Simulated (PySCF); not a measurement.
Br2Sn (SMILES [Br][Sn][Br]), singlet, geometry from GFN2-xTB (such geometries of metal compounds can be far from the true shape) (core potentials on Sn).

Here is a job for PySCF.
```python
from pyscf import gto, scf, dft

mol = gto.Mole()
mol.atom = '''
    Sn   -0.02127691   -0.00100366    0.95007996
    Br    1.02717262    1.67331750   -0.65419857
    Br   -0.99677703   -1.67188370   -0.70305852
'''
mol.basis = 'def2-svp'
mol.ecp = {'Sn': 'def2-svp'}
mol.verbose = 4
mol.build()

mf = dft.RKS(mol)
mf.xc = 'r2scan'
mf.kernel()
mf.analyze()
```

Task: What does this run give for the number of basis functions, nuclear repulsion energy, total energy, HOMO-LUMO gap?

Result: 
number of basis functions: 90
nuclear repulsion energy: 486.0124 Eh
total energy: -5362.1683 Eh
HOMO-LUMO gap: 3.08 eV
